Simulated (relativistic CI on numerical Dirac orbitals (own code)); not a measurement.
Computed by Dirac-Coulomb-Breit CI, separate exchange-only KLI orbitals for each configuration, QED by a radiative potential, unscaled Slater integrals (own radial code, finite nucleus).

The strongest absorption lines from the ground level of an ion, among the configurations computed and to levels below about 303 eV (vacuum wavelength in nm, gf): 4.1509 (2.9), 5.8586 (13), 5.8692 (5.9), 5.9090 (9.3), 6.1491 (15), 6.1493 (11), 6.1538 (6.5), 6.2038 (13).

Problem. Which ion is it?
A. Md24+
B. Es22+
C. Db28+
D. Lr26+

Solution. A. Md24+ has 77 electrons and the ground level 5s2.5p6.5d9 2D_5/2; the strongest line goes to 5s2.5p6.5d8.5f 2F°_7/2. The pattern of lines fixes the number of electrons, and along that sequence the line energies rise steadily with the charge (about as its square where n changes within one kind of shell, about linearly where n is kept but much faster in heavy ions where fine structure, which grows about as Z⁴, sets the gap, and irregularly where shells cross), which fixes Z. Configurations outside the model, such as inner-shell arrays, can give stronger lines. At this charge energies of transitions that change n are usually good to better than 1 %, and those within a shell (Δn = 0) to a few per cent.

LS names give the leading component of a level, which can be under half, so a name can repeat, a term be missing and a line seem to break the LS rules.

Run time: the run behind this needed 2.8 s on one thread of Arm Neoverse V2. The host was shared with other jobs, which can slow a run.
